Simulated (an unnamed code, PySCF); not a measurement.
Pair of molecules: HF (SMILES F) (first 2 atoms) with CHF3 (SMILES FC(F)F); geometry from B3LYP-D3(BJ)/def2-TZVP.
(charge 0, multiplicity 1):
```xyz
7

F      0.2502     0.2326    -0.1442
H     -0.0247     0.9142     0.4229
F     -0.1762     1.1191     2.4388
C      0.2081    -0.0561     3.0036
F     -0.8318    -0.5392     3.6869
F      1.2019     0.2067     3.8550
H      0.5263    -0.7493     2.2263
```

Interaction energies are E(AB) − E(A) − E(B) at the monomers' geometry in the complex; basis-set methods are counterpoise corrected.

Correlated levels freeze the cores. CBS(a, b) extrapolates the correlation energy as X⁻³ and adds the Hartree–Fock energy of set b.

Programs: unnamed code (Gaussian basis) for Hartree–Fock, density functionals and correlated methods; PySCF for the dispersion terms. Each number belongs to the level named beside it.

PBE/def2-TZVPPD gives -2.50 kcal/mol for the interaction energy.

### Question
Where do these levels fall relative to PBE: PBE-D3(BJ)/def2-TZVPPD, r2SCAN/def2-TZVPPD, PBE0/def2-TZVPPD, wB97M-V/def2-TZVPPD, B2PLYP/def2-TZVPPD, MP2/CBS(aug-cc-pVTZ, aug-cc-pVQZ), MP2/CBS(aug-cc-pVTZ, aug-cc-pVQZ) + ΔCCSD(T)/aug-cc-pVDZ.

### Answer
PBE-D3(BJ)/def2-TZVPPD -0.50; r2SCAN/def2-TZVPPD -0.72; PBE0/def2-TZVPPD -0.10; wB97M-V/def2-TZVPPD -0.60; B2PLYP/def2-TZVPPD -0.08; MP2/CBS(aug-cc-pVTZ, aug-cc-pVQZ) -0.46; MP2/CBS(aug-cc-pVTZ, aug-cc-pVQZ) + ΔCCSD(T)/aug-cc-pVDZ -0.58 kcal/mol. 0 of 7 lie above PBE; the widest gap is to r2SCAN/def2-TZVPPD.

The unnamed code is an electronic-structure program.
